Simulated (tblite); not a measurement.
Parent: `[CH2:1]=[C:2]([CH3:3])[Si@@H:4]([Cl:5])[CH2:6][CH2:7][CH3:8]` with C1–C2–Si4–Cl5 123°, C2–Si4–C6–C7 56°, Si4–C6–C7–C8 -178°, C6H13ClSi.

The geometries are computed with GFN2-xTB (gas phase). One conformer each, not checked by frequencies here.

```tsv
coordinate of the parent	value
C1=C2	1.327 Å
C2–C3	1.500 Å
C2–Si4	1.895 Å
Si4–Cl5	2.033 Å
Si4–C6	1.905 Å
C6–C7	1.528 Å
C7–C8	1.524 Å
C1–C2–C3	121.2°
C1–C2–Si4	122.0°
C3–C2–Si4	116.8°
C2–Si4–Cl5	108.9°
C2–Si4–C6	109.9°
Cl5–Si4–C6	108.1°
Si4–C6–C7	113.1°
C6–C7–C8	111.8°
```

Question: How does the shared frame change in `[CH2:1]=[C:2]([CH3:3])[Si@@H:4]([Cl:5])[SiH2:6][CH2:7][CH3:8]` with C1–C2–Si4–Cl5 -10°, C2–Si4–Si6–C7 -151°, Si4–Si6–C7–C8 -179°, C5H13ClSi2? Atoms pair as C1 = C1, C2 = C2, C3 = C3, Si4 = Si4, Cl5 = Cl5 (parent first).

Answer: 
| parent | relative | value in the relative | change |
| --- | --- | --- | --- |
| C1=C2 | C1=C2 | 1.326 Å | -0.001 |
| C2–C3 | C2–C3 | 1.500 Å | 0.000 |
| C2–Si4 | C2–Si4 | 1.893 Å | -0.002 |
| Si4–Cl5 | Si4–Cl5 | 2.039 Å | +0.006 |
| C1–C2–C3 | C1–C2–C3 | 121.3° | +0.1 |
| C1–C2–Si4 | C1–C2–Si4 | 123.4° | +1.4 |
| C3–C2–Si4 | C3–C2–Si4 | 115.3° | -1.5 |
| C2–Si4–Cl5 | C2–Si4–Cl5 | 108.4° | -0.5 |

Of the parent's bonds, Si4–Cl5 changes most (+0.006 Å). Bonds of the relative outside the shared frame: Si4–Si6 2.322, Si6–C7 1.905, C7–C8 1.524 Å. Point group C1 → C1.

Of two timed runs behind this (GFN2-xTB geometry optimisation; inputs of 21 atoms), the shorter took 3.4 s of wall time and the longer 6.4 s, on one thread of AMD EPYC or Intel Xeon at 2.5 GHz. The hosts were shared with other jobs, which can slow a run.
